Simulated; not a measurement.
Ta, configuration [Xe] 4f14 5d3 6s2. All-electron calculation, Dirac Kohn-Sham, LDA (Slater exchange, Perdew-Wang correlation), spin-unpolarised, spherical densities, finite nucleus; open shells fill j = l - 1/2 first; Fermi nuclear charge, rms radius 5.3507 fm. Program: a radial shooting solver on a logarithmic mesh with Libxc functionals.

Unscreened Slater integrals over Kohn-Sham orbitals (hartree). Large and small components are both included. Empty in this configuration: 5d5/2.

F0(5d3/2,5d3/2): 0.41587
F2(5d3/2,5d3/2): 0.20436
F0(5d3/2,6s1/2): 0.31545
G2(5d3/2,6s1/2): 0.097801
F0(5d3/2,4f7/2): 0.55778
F2(5d3/2,4f7/2): 0.11839
G3(5d3/2,4f7/2): 0.040415
G5(5d3/2,4f7/2): 0.030886
F0(5d3/2,4f5/2): 0.55859
F2(5d3/2,4f5/2): 0.11638
G1(5d3/2,4f5/2): 0.046950
G3(5d3/2,4f5/2): 0.038966
F0(5d3/2,5d5/2): 0.40559
F2(5d3/2,5d5/2): 0.19850
G2(5d3/2,5d5/2): 0.19829
G4(5d3/2,5d5/2): 0.12717
F0(6s1/2,6s1/2): 0.27384
F0(6s1/2,4f7/2): 0.36143
G3(6s1/2,4f7/2): 0.0099235
F0(6s1/2,4f5/2): 0.36171
G3(6s1/2,4f5/2): 0.0096955
F0(6s1/2,5d5/2): 0.31124
G2(6s1/2,5d5/2): 0.10328
F0(4f7/2,4f7/2): 1.4383
F2(4f7/2,4f7/2): 0.68695
F4(4f7/2,4f7/2): 0.43169
F6(4f7/2,4f7/2): 0.31077
F0(4f7/2,4f5/2): 1.4500
F2(4f7/2,4f5/2): 0.69291
F4(4f7/2,4f5/2): 0.43552
G2(4f7/2,4f5/2): 0.69040
G4(4f7/2,4f5/2): 0.43402
G6(4f7/2,4f5/2): 0.31249
F0(4f7/2,5d5/2): 0.53463
F2(4f7/2,5d5/2): 0.10834
F4(4f7/2,5d5/2): 0.049259
G1(4f7/2,5d5/2): 0.043358
G3(4f7/2,5d5/2): 0.035927
G5(4f7/2,5d5/2): 0.027527
F0(4f5/2,4f5/2): 1.4620
F2(4f5/2,4f5/2): 0.69913
F4(4f5/2,4f5/2): 0.43953
F0(4f5/2,5d5/2): 0.53535
F2(4f5/2,5d5/2): 0.10645
F4(4f5/2,5d5/2): 0.048017
G1(4f5/2,5d5/2): 0.041217
G3(4f5/2,5d5/2): 0.034550
G5(4f5/2,5d5/2): 0.026559
F0(5d5/2,5d5/2): 0.39596
F2(5d5/2,5d5/2): 0.19341
F4(5d5/2,5d5/2): 0.12385

The calculation behind this needed 0.23 s of wall time on one thread of Arm Neoverse N1. The host was shared with other jobs.
